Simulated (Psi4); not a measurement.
Br₄Sn (SMILES [Br][Sn]([Br])([Br])[Br]), singlet, geometry from GFN2-xTB (such geometries of metal compounds can be far from the true shape) (all electrons, no relativity).

The Psi4 input:
```
memory 2 GB

molecule {
0 1
  Br   -0.91186099    2.25519566   -0.77092607
  Sn   -0.00000000    0.00000000    0.00000000
  Br   -1.75646102   -1.80817005   -0.39634669
  Br    0.55773232    0.11338300    2.48752968
  Br    2.11058968   -0.56040861   -1.32025692
}

set basis sto-3g
set scf_type pk

energy('m06-2x')
print_variables()
```

Task: Give the dipole moment at the level M06-2X/STO-3G (Psi4).

Result: 0.00 D

Task: Give the nuclear repulsion energy at the level M06-2X/STO-3G.

Result: 2384.9888 Eh

Task: What is the computed total energy (M06-2X/STO-3G)?

Result: -16149.8905 Eh

Task: Give the number of basis functions at the level M06-2X/STO-3G.

Result: 99
